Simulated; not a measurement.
Reactions of `C=[CH][SnH2][CH3]`.

Isolated molecules relaxed with PBE0-D4/def2-TZVP; ΔE leaves out vibrations. CCSD(T)/CBS is the MP2 limit (def2-TZVPP, def2-QZVPP) plus CCSD(T) − MP2 in def2-TZVPP, frozen cores. This one scheme is used for every species. DFT in def2-TZVPP. Elements past krypton have def2 core potentials. For In, Sn outer-core shells are correlated without core-valence functions, which leaves a few kJ/mol of doubt a bond. Each species was taken in one conformer, which may not be the lowest.

```tsv
reaction	ωB97X-V (kJ/mol)	r2SCAN-D4 (kJ/mol)
`C=[CH][SnH2][CH3]` + `C[SiH2][SnH3]` → `C[SiH](C)[SnH3]` + `C=[CH][SnH3]`	-16	-17
`C=[CH][SnH2][CH3]` + `CCO` → `CC[O][SnH2][CH3]` + `C=C`	-42	-44
`C=[CH][SnH2][CH3]` + `N=CO` → `[CH3][SnH2][O]C=N` + `C=C`	-39	-42
`C=[CH][SnH2][CH3]` + `C[SiH2]O` → `C=CO[SiH2]C` + `[CH3][SnH3]`	31	29
`C=[CH][SnH2][CH3]` + `[CH3][AlH][CH3]` → `C[CH2][AlH][CH3]` + `C=[CH][SnH3]`	41	45
`C=[CH][SnH2][CH3]` + `[NH2][InH2]` → `C=C[NH][InH2]` + `[CH3][SnH3]`	10	4
```

(1) Give the CCSD(T)/CBS values in the same order. (Best estimate.)

Largest T1 diagnostic: 0.016, for `[NH2][InH2]`.

Results:

(1) The calculation gave: -10, -41, -39, 49, 50, 22 kJ/mol.

Wall-clock times of runs on species here: PBE0-D4/def2-TZVP vibrational analysis (12 runs), 12 s to 2.1 min each. They ran on 2 to 4 threads of various AMD EPYC, Arm Neoverse and Intel Xeon processors (where recorded). Some shared hosts; development build.
